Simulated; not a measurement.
Job for the program: U-B3LYP/cc-pV(T+d)Z on BClH2 (SMILES BCl), a point of a bond scan (R = 2.371 Å). Files ending in .json are basis or fitting sets from the Basis Set Exchange.

Input:
```yaml
crystal:
  periodic: [false, false, false]
  atoms:
    - {symbol: B, position_ang: [-0.01674942, -0.39900588, -1.11834023]}
    - {symbol: H, position_ang: [-2.11445554, -0.58099672, -2.20778867]}
    - {symbol: H, position_ang: [1.01635248, -0.68323555, -1.62530308]}
    - {symbol: Cl, position_ang: [0.00782336, 0.18636860, 0.52235698]}
basis:
  gaussian:
    orbitals: cc-pV_T+d_Z.json
hamiltonian:
  xc: {name: B3LYP}
magnetization: {spin_polarized: true, initial_magnetization: 0}
```

Problem. Predict the final total energy.

Solution. -486.1790 hartree. Its determinant has ⟨S²⟩ = 0.24, a mixture of spin states.
